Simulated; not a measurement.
Values are calculated unless marked as measured or tabulated.
All-electron atom: Cl3+ in [Ne] 3s1.5 3p2 3d0.5 (fractional occupations, a model configuration).

Code: a radial shooting solver on a logarithmic mesh with Libxc functionals. Model: non-relativistic Kohn-Sham, TPSS, spin-polarised, spherical densities, point nucleus; open shells are filled with parallel spins first; meta-GGA in the generalised Kohn-Sham scheme.

Energy parts (hartree):
| part | energy |
|---|---|
| total | -456.83334 |
| kinetic | 456.37091 |
| electron-nucleus | -1064.12751 |
| Hartree | 177.90145 |
| exchange-correlation | -26.97819 |

Orbitals (lengths in bohr, moments of r in powers of bohr):
\begin{tabular}{lrrrr}
orbital & occ. & eigenvalue (hartree) & <r> & <1/r> \\ \hline
1s up & 1 & -102.8315 & 0.09132 & 16.56 \\
1s down & 1 & -102.8083 & 0.09131 & 16.56 \\
2s up & 1 & -11.00151 & 0.4445 & 3.298 \\
2s down & 1 & -10.97627 & 0.4440 & 3.298 \\
2p up & 3 & -8.78617 & 0.4060 & 3.207 \\
2p down & 3 & -8.75397 & 0.4055 & 3.208 \\
3s up & 1 & -2.26747 & 1.390 & 0.9911 \\
3s down & 0.5 & -2.05372 & 1.410 & 0.9827 \\
3p up & 2 & -1.75308 & 1.497 & 0.9008 \\
3p down & 0 & -1.55622 & 1.541 & 0.8800 \\
3d up & 0.5 & -1.02478 & 1.761 & 0.6954 \\
3d down & 0 & -0.87106 & 1.895 & 0.6576 \\
4s up & 0 & -0.77086 & 3.284 & 0.4106 \\
4p up & 0 & -0.63326 & 3.649 & 0.3689 \\
\end{tabular}

The highest occupied level is 3d up at -27.886 eV. The configuration is held as typed, so some empty levels lie below it. The spin density at the nucleus is 7.438 e/bohr^3 (1s -0.061, 2s 0.106, 3s 7.393), a Fermi contact field of 390 T. Summed over all electrons, <r^2> = 12.08 bohr^2, which gives a Langevin (diamagnetic) susceptibility term of -9.57 x 10^-6 cm^3/mol.

Timing: the run behind this took 0.18 s of wall time on one thread (processor not recorded).
